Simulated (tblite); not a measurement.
Compound: C8H12NP.
Z-matrix (Å and degrees, GFN2-xTB geometry), rows numbered from 1:
```
C 
N   1  1.4504
C   2  1.4485  1  112.89
P   2  1.7036  1  117.41  3  -144.48
C   4  1.8339  2   98.81  1  -156.15
C   5  1.3910  4  119.93  2    44.55
C   6  1.3824  5  120.32  4   176.70
C   7  1.3855  6  120.07  5    -1.08
C   8  1.3851  7  119.92  6    -0.13
C   9  1.3828  8  120.08  7     0.51
H   1  1.0929  2  109.20  3   -63.93
H   1  1.0889  2  109.06  3   177.23
H   1  1.0966  2  112.71  3    56.37
H   3  1.0922  2  109.14  1    57.13
H   3  1.0978  2  112.31  1   -63.05
H   3  1.0895  2  109.56  1   175.91
H   4  1.4211  2  100.97  1   108.63
H   6  1.0812  5  119.00  4    -4.13
H   7  1.0807  6  119.99  5   179.08
H   8  1.0801  7  120.01  6  -179.95
H   9  1.0807  8  120.04  7  -179.70
H  10  1.0823  5  119.49  4     4.04
```

Level: GFN2-xTB in tblite, geometry and Hessian alike; calculated harmonic values, unscaled, isolated species. Errors from tens to a few hundred cm⁻¹ against measured bands are possible. Modes of hydrogen on phosphorus can be 10 to 20 % off. One conformer, not necessarily the lowest.

Harmonic wavenumbers (cm⁻¹): 35.2, 69.4, 86.3, 171.1, 187.0, 204.0, 255.8, 277.8, 294.6, 362.4, 375.1, 403.0, 460.2, 586.0, 652.2, 670.4, 688.5, 734.5, 840.4, 876.0, 890.2, 902.2, 926.4, 931.7, 971.1, 984.8, 1043.1, 1080.3, 1082.4, 1114.5, 1119.5, 1123.3, 1181.5, 1194.4, 1199.2, 1247.5, 1274.9, 1319.0, 1410.5, 1420.0, 1425.8, 1454.2, 1472.9, 1482.4, 1490.8, 1503.9, 1579.9, 1588.9, 2081.8, 2891.0, 2901.6, 2964.3, 2972.6, 3011.9, 3018.3, 3053.0, 3066.3, 3072.0, 3077.0, 3088.7.

A = 2631, B = 678.0, C = 617.8 MHz; mass 153.071 u (most abundant isotopes); point group C1, symmetry number 1.

Problem. What is the zero-point energy?

Solution. Half the sum of the wavenumbers: 38922 cm⁻¹ = 111.28 kcal/mol.

Problem. Entropy at 200 K, 1 bar (ideal gas, RRHO, classical rotation)?

Solution. Translation 39.03, rotation 28.87, vibration 21.08: S = 89.0 cal/(mol K).

Problem. And Cp and H(200 K) − H(0)?

Solution. Cp = 30.84 cal/(mol K), of which vibrations give 22.89 (their classical limit is 60 R = 119.2); H(200 K) − H(0) = 3.88 kcal/mol without the zero-point energy, 2.29 from vibrations.

Problem. Which modes carry the vibrational entropy at 200 K?

Solution. 35.2 cm⁻¹: 4.72; 69.4 cm⁻¹: 3.39; 86.3 cm⁻¹: 2.97; 171.1 cm⁻¹: 1.70; 187.0 cm⁻¹: 1.54; 204.0 cm⁻¹: 1.39 cal/(mol K); the other 54 give 5.38 together.

Problem. Blend soft modes into free rotors: weight 1/[1 + (100 cm⁻¹/ν̃)⁴] for the oscillator and the rest for a rotor with moment μB/(μ + B), μ = h/(8π²ν), B = 10⁻⁴⁴ kg m². What vibrational entropy results?

Solution. 19.29 cal/(mol K) in place of 21.08, which changes −T·S at 200 K by +0.36 kcal/mol.

Hindered rotation and anharmonicity are outside this model. Other conformers, if any are populated, would add a mixing term that is left out. The structure is chiral; the term R ln 2 for an equal mix with its mirror image is left out.
